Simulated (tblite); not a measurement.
Q: What does the GFN2-xTB structure of `CC1=C[P@@](C)(=S)CC1` look like in three dimensions?

A: 
Z-matrix in Å and degrees, rows numbered from 1:
```
C 
C   1  1.4900
C   2  1.3314  1  125.43
P   3  1.8081  2  112.43  1   177.66
C   4  1.8407  3  106.10  2    99.28
S   4  1.9383  3  118.47  2  -130.92
C   4  1.8532  3   91.95  2    -7.86
C   2  1.5080  1  118.17  3  -177.83
H   1  1.0895  2  110.18  3   122.55
H   1  1.0898  2  109.99  3  -119.03
H   1  1.0865  2  111.14  3     1.54
H   3  1.0775  2  125.33  1     2.58
H   5  1.0876  4  111.27  3   -49.65
H   5  1.0896  4  108.21  3  -171.25
H   5  1.0894  4  107.99  3    71.25
H   7  1.0934  4  106.31  3  -101.33
H   7  1.0908  4  111.71  3   141.01
H   8  1.0922  2  110.53  1   -41.76
H   8  1.0943  2  108.49  1    75.48
```

The 5-membered ring C2–C3–P4–C7–C8 has internal angles of 92.0° to 116.4° (sum 536°, against 540° for a flat polygon); it is puckered, 0.10 Å rms from its mean plane, widest ring torsion 22°. The 3 C–P bonds span 1.808 Å (C3–P4, drawn single) to 1.853 Å (P4–C7, drawn single), a spread of 0.045 Å. The C–C distances run from 1.331 Å (C2=C3, drawn double) to 1.530 Å (C7–C8, drawn single), a spread of 0.199 Å. P4 (phosphorus bonded to 3 C and S) has angles from 92.0° to 118.5°.

Computed geometry: GFN2-xTB, gas phase.

Point group: C1 (no symmetry element, even within 0.4 Å). Its GFN2-xTB frequencies are all real (lowest 69 cm⁻¹). The numbers are those of one conformer (C2–C3–P4–C5 99°, C3–P4–C7–C8 17°, P4–C7–C8–C2 -22°, C1–C2–C8–C7 -164°).

On one thread, Arm Neoverse N1 (aarch64) (shared host), this took 2.0 s wall. These figures are those of the optimisation.
